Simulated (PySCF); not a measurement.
Electron attachment to phenyl silyl radical

Parent: phenyl silyl radical, `[SiH2]c1ccccc1` (C6H7Si•, doublet). Numbering: `[SiH2:1][c:2]1[cH:3][cH:4][cH:5][cH:6][cH:7]1` These are map numbers, not IUPAC locants.

Energies: ωB97X-D3(BJ)/ma-def2-TZVP (PySCF, density fitting, integration grid level 2) on PBE0-D3(BJ)/ma-def2-SVP structures. The prefix ma- adds one diffuse s and one diffuse p function on all atoms but H. Thermal corrections: GFN2-xTB frequencies, unscaled, ideal gas at 298.15 K and 1 bar, quasi-RRHO entropy. These were taken at the GFN2-xTB minima.

Frontier levels of the parent: HOMO -7.72 eV, LUMO -0.71 eV.

Reduction to the singlet anion:
- Vertical electron affinity (electronic): 0.95 eV
- Adiabatic electron affinity (with zero-point energy): 1.44 eV
- Adiabatic, electronic part: 1.41 eV
- Vertical gap at the product's structure: 1.92 eV
- Inner reorganisation energy (four-point): 970 meV
- Relaxation of product / of parent: 460 / 511 meV
- Largest changes of atomic charge: Si1 -0.66, C2 0.08
- Distances that move most (Å): Si1–C2 1.861 → 1.932; Si1–H 1.495 → 1.541; Si1–H 1.495 → 1.541
- Potential in acetonitrile: 3.57 V absolute, -0.97 V against Fc+/Fc computed at 4.54 V (solvation -10 → -219 kJ/mol)

Vertical electron affinity to the triplet anion: -1.15 eV. The extra electron is not bound at this structure, the number hangs on the basis, and the ion was not relaxed.

Solvents are IEF-PCM continua (electrostatics only, gas-phase structures); absolute potentials refer to an electron at rest in vacuum. Fc+/Fc in acetonitrile, 4.54 V, is ωB97X-D3(BJ)/ma-def2-TZVP on PBE0-D3(BJ)/def2-SVP structures with GFN2-xTB thermal terms. Benchmark calculations put it near 5.0 V in acetonitrile and DMSO, so it is about 0.5 V low, and the value against it can read up to that much too high.

Measured values (NIST Chemistry WebBook, evaluated or the median of agreeing entries): adiabatic electron affinity 1.44 eV (computed 1.44, difference 0.01).

Differences come from unrounded values, so a last digit can differ from that of the printed terms.

Time and hardware: the PySCF run behind this (14 atoms in its input) took 12 min on one thread of Arm Neoverse V1, with a peak memory of 1.2 GiB. The host was shared with other jobs.
